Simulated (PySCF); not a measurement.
Correlation energy of Db⁵⁺ (dubnium, charge +5)

Starting occupation: [Rn] 5f14. All numbers are calculated (PySCF 2.14, X2C-1e with screened-nucleus spin-orbit coupling, Gaussian nucleus, in dyall-v2z with one added diffuse shell each of s, p, d, f type (27s24p17d13f, 275 functions)). Frozen: [Xe] 4f14 5d10; 22 electrons correlated; the 232 highest virtual spinors left out.

MP2 pair energies summed by pair of shells (mhartree):

```json
{"pair": "5f5/2-5f7/2", "energy": "-96.45", "share (%)": "20.6"}
{"pair": "5f7/2-5f7/2", "energy": "-60.26", "share (%)": "12.8"}
{"pair": "6p3/2-6p3/2", "energy": "-50.72", "share (%)": "10.8"}
{"pair": "5f7/2-6p3/2", "energy": "-44.41", "share (%)": "9.5"}
{"pair": "6p1/2-6p3/2", "energy": "-38.97", "share (%)": "8.3"}
{"pair": "5f5/2-6p3/2", "energy": "-37.30", "share (%)": "8.0"}
{"pair": "5f5/2-5f5/2", "energy": "-32.95", "share (%)": "7.0"}
{"pair": "5f7/2-6p1/2", "energy": "-25.08", "share (%)": "5.3"}
{"pair": "5f7/2-6s1/2", "energy": "-17.65", "share (%)": "3.8"}
{"pair": "6p3/2-6s1/2", "energy": "-16.73", "share (%)": "3.6"}
{"pair": "5f5/2-6p1/2", "energy": "-15.41", "share (%)": "3.3"}
{"pair": "5f5/2-6s1/2", "energy": "-13.36", "share (%)": "2.8"}
{"pair": "6p1/2-6p1/2", "energy": "-8.58", "share (%)": "1.8"}
{"pair": "6p1/2-6s1/2", "energy": "-7.16", "share (%)": "1.5"}
{"pair": "6s1/2-6s1/2", "energy": "-4.04", "share (%)": "0.9"}
```

Total MP2 correlation energy: -469.09 mhartree.

The virtual space was cut to 108 spinors, which keep -461.67 of the -469.09 mhartree of MP2 correlation.

| level | correlation energy (mhartree) |
| --- | --- |
| CCSD | -432.36 |
| (T) | -8.09 |
| CCSD(T) | -440.45 |

Diagnostics: T1 = 0.0036, largest double amplitude 0.033.

Task: Is a single reference adequate?

Result: Yes: T1 lies below 0.03 and no double amplitude reaches 0.07.

This basis was not built for core-valence correlation, so the inner-shell part is incomplete.

Of two timed runs behind this, the shorter took 33 s of wall time and the longer 38 min, on 8 threads of Arm Neoverse V1. The hosts were shared with other jobs. Work shared with other runs, such as the integrals, isn't counted.
